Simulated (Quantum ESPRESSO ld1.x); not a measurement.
Input file for ld1.x (Quantum ESPRESSO 7.5):

```
 &input
    zed=101.0,
    iswitch=1,
    rel=2,
    dft='RXC-VWN',
    config='1s1',
    rel_dist='energy',
    lsmall=.true.,
    prefix='ld1',
    max_out_wfc=37,
    file_charge='ld1.rho',
 /
```

Standard output:

```
     Program LD1 v.7.5 starts

     --------------------------- All-electron run ----------------------------

     dirac relativistic calculation

     atomic number is101.00
     dft =RXC-VWN   lsd =0 sic =0 latt =0  beta=0.20 tr2=1.0E-14
     Exchange-correlation= RXC-VWN
                           (   3   2   0   0   0   0   0)
     mesh =2153 r(mesh) =  99.57185 a.u. xmin = -8.00 dx = 0.00800
     1 Ry =  13.60569312 eV, c = 137.03599908

     n l j   nl                  e(Ry)          e(Ha)          e(eV)
     Spin orbit split results
     1 0 0.5 1S 1( 1.00)    -12038.3772     -6019.1886   -163790.4653
     Averaged results
     1 0     1S 1( 1.00)    -12038.3772     -6019.1886   -163790.4653

     final scf error:  1.1E-16 reached in  12 iterations

     Etot =  -12121.085851 Ry,   -6060.542925 Ha, -164915.774406 eV

     Ekin =   17857.855379 Ry,    8928.927689 Ha,  242968.500121 eV
     Encl =  -30031.712401 Ry,  -15015.856201 Ha, -408602.262889 eV
     Eh   =      82.781244 Ry,      41.390622 Ha,    1126.296197 eV
     Exc  =     -30.010072 Ry,     -15.005036 Ha,    -408.307834 eV

     normalization and overlap integrals

     s(1S/1S) =  1.000000  <r> =   0.0117  <r2> =    0.0002  r(max) =   0.0067

     ------------------------ End of All-electron run ------------------------
```

Run on one thread of a shared host, so times are rough (Intel(R) Xeon(R) Processor @ 2.60GHz): 0.53 s of CPU time, 0.55 s wall, 12 iterations on 2153 mesh points.
